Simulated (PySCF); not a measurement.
Choosing a molecule for a target property.

Each SMILES stands for a single optimised conformer of the isolated species, non-relativistic unless stated. Electronic properties by PySCF.

The conformers computed, where there is a choice (atom-mapped SMILES and torsion angles):
- `[CH2:1]=[CH:2][CH2:3][CH2:4][NH:5][SiH2:6][GeH3:7]`: C1–C2–C3–C4 -117°, C2–C3–C4–N5 -60°, C3–C4–N5–Si6 -84°, C4–N5–Si6–Ge7 -162°
- `[SiH3:1][N:2]([GeH3:3])[CH:4]1[CH2:5][CH2:6][CH2:7]1`: Si1–N2–C4–C5 81°

The conformers of `[BH3-][O+]1CCCC1`, `C=CCCCCCC` and `N#C[C@@H]1C[SiH2]CCO1` aren't listed.

Task: Wanted: HOMO energy between -9.8 eV and -9 eV (wB97X-D/def2-SVPD) and static isotropic polarisability above 100 au (wB97X-D/def2-SVPD), at PBE0-D3(BJ)/def2-SVP geometries. Which candidate meets both?
A. `C=CCCCCCC`
B. `C=CCCN[SiH2][GeH3]`
C. `N#C[C@@H]1C[SiH2]CCO1`
D. `[SiH3][N]([GeH3])C1CCC1`
E. `C=C1[Se]C=C[Se]1`
F. `[BH3-][O+]1CCCC1`

Result: A. Computed values:
```csv
species,HOMO energy,static isotropic polarisability
N#C[C@@H]1C[SiH2]CCO1,-10.10 eV,90.2 au
[BH3-][O+]1CCCC1,-9.43 eV,68.8 au
C=CCCCCCC,-9.20 eV,101.5 au
C=CCCN[SiH2][GeH3],-8.61 eV,121.5 au
[SiH3][N]([GeH3])C1CCC1,-8.46 eV,110.0 au
C=C1[Se]C=C[Se]1,-7.25 eV,98.7 au
```

Timing: 6 timed runs behind this (TDDFT wB97X-D/def2-SVPD; inputs of 10 to 24 atoms) took 64 s to 14 min of wall time each (median 2.7 min), on one thread of AMD EPYC 9R14 or Intel Xeon at 2.5 GHz (where recorded). Some hosts were shared with other jobs.
